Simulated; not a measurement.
Program: an electronic-structure code. Geometries: PBE0-D4/def2-TZVP. ΔE: electronic, gas phase. CCSD(T)/CBS adds triple-zeta CCSD(T) − MP2 to the extrapolated MP2 energy (def2 sets, frozen cores). Functionals use def2-TZVPP. B3LYP here is the variant with VWN-RPA as its local correlation; programs differ in this. For Br outer-core shells are correlated without core-valence functions, which leaves a few kJ/mol of doubt a bond. Scalar relativity is left out up to krypton. Each species was taken in one conformer, which may not be the lowest.

Consider the redistribution: `[ZnH][O][SiH2]Br` + `FCO[SiH2]F` → `FCO[SiH2]Br` + `F[SiH2][O][ZnH]`.

| level | ΔE (kJ/mol) | difference from CCSD(T)/CBS |
| --- | --- | --- |
| r2SCAN-D4 | 2.4 | 0.9 |
| PBE0-D4 | 1.5 | 0.0 |
| B3LYP-D4 | 0.0 | -1.5 |
| ωB97M-V | 1.5 | 0.0 |
| PBE | 1.1 | -0.4 |
| HF/def2-TZVPP | 0.4 | -1.1 |
| CCSD(T)/def2-TZVPP | 0.9 | -0.6 |
| MP2/def2-QZVPP | 0.4 | -1.1 |
| SCS-MP2/def2-QZVPP | 0.4 | -1.1 |
| CCSD/CBS(def2) | 0.8 | -0.7 |
| CCSD(T)/CBS | 1.5 | 0 |

Largest T1 diagnostic among the species: 0.015.

CCSD(T)/CBS has its own doubt, a few kJ/mol and more with outer-core shells, so smaller differences from it don't rank the levels.

Wall-clock times of runs on species here (7 to 9 atoms): PBE0-D4/def2-TZVPP single point (4 runs), 1.9 to 3.7 s each; PBE0-D4/def2-TZVP vibrational analysis (3 runs), 86 s to 2.1 min each. They ran on 2 to 4 threads of various AMD EPYC, Arm Neoverse and Intel Xeon processors (where recorded). Some hosts were shared, and the program was a development build.
